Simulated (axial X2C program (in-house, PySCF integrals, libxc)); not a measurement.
# Basis sets for McCl

Calculated with an in-house relativistic program for diatomic molecules, spin-free (one-electron X2C) or two-component (2c: spin–orbit coupling with atomic mean-field Coulomb and Gaunt terms, which also bring small scalar terms), in Dyall basis sets with cores contracted in-house; open shells are unrestricted.

```json
{"Hamiltonian": "spin-free", "level": "PBE0", "Dyall basis": "Mc v2z, Cl v2z", "state": "M_S = 1, Λ = 0", "Re (Å)": "2.573", "ωe (cm⁻¹)": "306.7", "De (eV)": "2.87"}
{"Hamiltonian": "spin-free", "level": "TPSSh", "Dyall basis": "Mc v2z, Cl v2z", "state": "M_S = 1, Λ = 0", "Re (Å)": "2.587", "ωe (cm⁻¹)": "302.3", "De (eV)": "2.99"}
{"Hamiltonian": "spin-free", "level": "r2SCAN", "Dyall basis": "Mc v2z, Cl v2z", "state": "M_S = 1, Λ = 0", "Re (Å)": "2.586", "ωe (cm⁻¹)": "302.3", "De (eV)": "2.90"}
{"Hamiltonian": "2c", "level": "PBE0", "Dyall basis": "Mc v2z, Cl v2z", "state": "Ω = 0", "Re (Å)": "2.759", "ωe (cm⁻¹)": "239.9", "De (eV)": "3.44"}
{"Hamiltonian": "2c", "level": "TPSSh", "Dyall basis": "Mc v2z, Cl v2z", "state": "Ω = 0", "Re (Å)": "2.770", "ωe (cm⁻¹)": "237.5", "De (eV)": "3.56"}
{"Hamiltonian": "2c", "level": "r2SCAN", "Dyall basis": "Mc v2z, Cl v2z", "state": "Ω = 0", "Re (Å)": "2.766", "ωe (cm⁻¹)": "239.2", "De (eV)": "3.57"}
```

In the other basis sets:

```csv
Hamiltonian,level,Dyall basis,state,Re (Å),ωe (cm⁻¹),De (eV)
spin-free,PBE0,"Mc cv3z, Cl av3z","M_S = 1, Λ = 0",2.552,313.0,3.05
spin-free,TPSSh,"Mc cv3z, Cl av3z","M_S = 1, Λ = 0",2.565,307.9,3.15
spin-free,r2SCAN,"Mc cv3z, Cl av3z","M_S = 1, Λ = 0",2.564,308.4,3.07
2c,PBE0,"Mc cv3z, Cl av3z",Ω = 0,2.750,235.2,3.55
2c,TPSSh,"Mc cv3z, Cl av3z",Ω = 0,2.762,233.1,3.65
2c,r2SCAN,"Mc cv3z, Cl av3z",Ω = 0,2.757,234.9,3.67
```

How far does the basis move Re and ωe?

PBE0 spin-free, Mc v2z, Cl v2z to Mc cv3z, Cl av3z: ΔRe -0.021 Å, Δωe 6.3 cm⁻¹; TPSSh spin-free, Mc v2z, Cl v2z to Mc cv3z, Cl av3z: ΔRe -0.022 Å, Δωe 5.6 cm⁻¹; r2SCAN spin-free, Mc v2z, Cl v2z to Mc cv3z, Cl av3z: ΔRe -0.022 Å, Δωe 6.1 cm⁻¹; PBE0 2c, Mc v2z, Cl v2z to Mc cv3z, Cl av3z: ΔRe -0.009 Å, Δωe -4.7 cm⁻¹; TPSSh 2c, Mc v2z, Cl v2z to Mc cv3z, Cl av3z: ΔRe -0.008 Å, Δωe -4.4 cm⁻¹; r2SCAN 2c, Mc v2z, Cl v2z to Mc cv3z, Cl av3z: ΔRe -0.009 Å, Δωe -4.3 cm⁻¹.

Each entry is the lowest single determinant of a limited PBE0 search at one distance. De goes to single-determinant-based atoms at the same level (for ions the charge split of lowest energy) and is withheld (n/a) where an atom does not fit its ground term or J level. Main or longest-lived isotopes. One determinant is a doubtful description, or other states lie close, for McCl; these need not be ground states, and all values refer to the states named. With several unpaired electrons the Ω given is that of one determinant, not necessarily of the lowest component. Some light 2c atoms are not at their ground J level, so De misses part of their lowering (0.04 eV or less). The functionals have no current term, which raises determinants with orbital currents.

Cost: 12 timed runs behind this (inputs of 2 atoms) took 4.8 to 18 s of wall time each (median 8.9 s), on one thread of Intel Xeon at 2.3 GHz. The hosts were shared, so the times are rough.
